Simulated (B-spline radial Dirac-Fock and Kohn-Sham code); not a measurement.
**Cm 5p3/2: cross section and angular parameters**

System: the Cm atom, [Rn] 5f7 6d1 7s2; threshold 229.0 eV (tabulated edge). Method: Dirac-Hartree-Slater photoionisation with a Latter tail; cross sections with all multipoles, angular parameters from the dipole term and its interference with E2. Computed with a B-spline atomic structure program.

Input file task.json (cfg lists n, l and occupation; rrms is the nuclear radius in fm):

```json
{"items": [{
  "Z": 96,
  "q": 0,
  "cfg": [[1, 0, 2], [2, 0, 2], [2, 1, 6], [3, 0, 2], [3, 1, 6], [3, 2, 10], [4, 0, 2], [4, 1, 6], [4, 2, 10], [4, 3, 14], [5, 0, 2], [5, 1, 6], [5, 2, 10], [5, 3, 7], [6, 0, 2], [6, 1, 6], [6, 2, 1], [7, 0, 2]],
  "A": 247,
  "rrms": 5.8153,
  "do": "xps",
  "hv": [64.2, 66.0, 100, 116.0, 125.0, 167.0, 182.0, 400, 527.0, 748.0, 822.0, 1000, 1253.6, 1430.0, 1530.0, 1860.0, 2290.0, 3960.0, 5200.0, 5414.7, 5520.0, 6000, 6370.0, 7980.0, 8660.0, 10400.0, 12000, 13300.0, 15000],
  "edges": {"K": 128241.0, "L1": 24526.0, "L2": 23651.0, "L3": 18970.0, "M1": 6337.0, "M2": 5937.0, "M3": 4838.0, "M4": 4224.0, "M5": 4009.0, "N1": 1684.0, "N2": 1498.0, "N3": 1207.0, "N4": 916.0, "N5": 862.0, "N6": 484.0, "N7": 470.0, "O1": 383.0, "O2": 313.0, "O3": 229.0, "O4": 124.0, "O5": 110.0}
}]}
```

Launch: `python xray2_run.py task.json out`

For linearly polarised light dσ/dΩ = σ/(4π) [1 + β P₂(cos θ) + (δ + γ cos²θ) sin θ cos φ], with θ from the polarisation vector and φ the angle between the beam and the projection of the electron momentum on the plane normal to the polarisation.

| hν (eV) | σ (kb) | β | γ | δ |
| --- | --- | --- | --- | --- |
| 400 | 169 | -0.278 | -0.122 | 0.061 |
| 527 | 128 | 0.150 | -0.010 | 0.068 |
| 748 | 86.6 | 0.612 | 0.204 | 0.050 |
| 822 | 77.2 | 0.716 | 0.252 | 0.043 |
| 1000 | 60.2 | 0.906 | 0.323 | 0.029 |
| 1253.6 | 44.3 | 1.090 | 0.360 | 0.015 |
| 1430 | 36.6 | 1.182 | 0.356 | 0.008 |
| 1530 | 33.0 | 1.225 | 0.347 | 0.005 |
| 1860 | 24.4 | 1.337 | 0.298 | -0.002 |
| 2290 | 17.6 | 1.438 | 0.221 | -0.006 |
| 3960 | 6.76 | 1.631 | -0.002 | -0.002 |
| 5200 | 4.05 | 1.695 | -0.052 | 0.006 |
| 5414.7 | ? | ? | ? | ? |
| 5520 | 3.60 | 1.706 | -0.053 | 0.007 |
| 6000 | 3.06 | 1.721 | -0.046 | 0.010 |
| 6370 | 2.71 | 1.731 | -0.036 | 0.012 |
| 7980 | 1.71 | 1.760 | 0.053 | 0.020 |
| 8660 | 1.43 | 1.767 | 0.105 | 0.022 |
| 10400 | 0.963 | 1.779 | 0.261 | 0.028 |
| 12000 | 0.699 | 1.783 | 0.421 | 0.033 |
| 13300 | 0.552 | 1.784 | 0.556 | 0.036 |
| 15000 | 0.417 | 1.782 | 0.736 | 0.039 |

Task: Give the values at Cr Kα (5414.7 eV).

Result: σ = 3.74 kb, β = 1.703, γ = -0.053, δ = 0.007.
